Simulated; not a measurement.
Coupled-cluster diagnostics for Mg₂Si₂⁻.

Geometry of the doublet (r2SCAN-D4/def2-TZVPD):

```csv
atom,x (Å),y (Å),z (Å)
Mg1,-0.287,-0.698,0.071
Mg2,0.747,2.458,-0.437
Si3,-2.193,-2.312,-0.646
Si4,1.734,0.553,1.012
```

Correlated methods freeze 12 core orbitals; core or outer-core shells of Mg are correlated, in sets that lack core-valence functions. Another isomer (doublet) lies 1.77 eV lower at PBE0-D4/def2-TZVPD; other spin states weren't run for this one.

Problem. Estimate the CCSD(T) correlation energy, the shares of MP2 and (T), T1 and the reference's ⟨S²⟩ for: charge -1, doublet, own geometry in def2-TZVPPD; and the rough time on 4 threads of Arm Neoverse V2 on a shared host.

Solution. 
```
                           state        basis  correlation (eV)  MP2 share (%)  (T) share (%)     T1  ⟨S²⟩ (pure)  wall time            remarks
charge -1, doublet, own geometry  def2-TZVPPD           -16.997           88.4            3.6  0.030  2.89 (0.75)       35 s  spin-contaminated
```
Customary marks for T1 are 0.02 (closed shells), 0.045 (open shells) and about 0.05 (3d metals). T1 exceeds 0.02 in 1 of 1 rows and 0.045 in 0; the higher it lies, the less the single-reference result can be trusted.
